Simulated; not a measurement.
The numbers below are computed, except where a source is named.
Species: the iodine ion I+. Configuration: [Kr] 4d10 5s2 5p4.

Code: a radial shooting solver on a logarithmic mesh with Libxc functionals. Model: Dirac Kohn-Sham, RPBE, spin-unpolarised, spherical densities, finite nucleus; open shells fill j = l - 1/2 first; Fermi nuclear charge, rms radius 4.75 fm.

Energy parts (eV):
total: -193711.169
kinetic: 205313.708
electron-nucleus: -470287.858
Hartree: 76206.118
exchange-correlation: -4943.138

Orbitals (lengths in bohr, moments of r in powers of bohr; r(max) is where P^2 peaks):
orbital	occ.	eigenvalue (eV)	r(max)
1s1/2	2	-32969.27	0.01753
2s1/2	2	-5100.163	0.09925
2p1/2	2	-4785.356	0.07614
2p3/2	4	-4486.660	0.08093
3s1/2	2	-1036.960	0.2858
3p1/2	2	-906.8651	0.2723
3p3/2	4	-850.6440	0.2829
3d3/2	4	-621.6605	0.2300
3d5/2	6	-609.8390	0.2331
4s1/2	2	-189.8090	0.6810
4p1/2	2	-144.4216	0.6990
4p3/2	4	-133.4943	0.7232
4d3/2	4	-60.5693	0.7736
4d5/2	6	-58.8555	0.7821
5s1/2	2	-26.0407	1.696
5p1/2	2	-15.9839	1.934
5p3/2	2	-14.8545	2.012

The highest occupied level is 5p3/2 at -14.855 eV. For comparison, the ionisation energy in NIST's Atomic Spectra Database is 19.131 eV (measured). In exact Kohn-Sham theory the highest level is minus the ionisation energy, but local and semilocal functionals leave it too shallow, through self-interaction and a potential that decays too fast; potentials with the right tail come closer. The electron density at the nucleus is 2.492e+05 e/bohr^3. The density falls to 0.001 e/bohr^3 at r = 4.19 bohr. Summed over all electrons, <r^2> = 50.22 bohr^2, which gives a Langevin (diamagnetic) susceptibility term of -39.8 x 10^-6 cm^3/mol.

Beside tabulated values, note that spin-unpolarised runs miss the spin-polarisation part of the exchange energy of open shells.

The calculation behind this took 0.12 s (wall time) on one thread (processor not recorded).
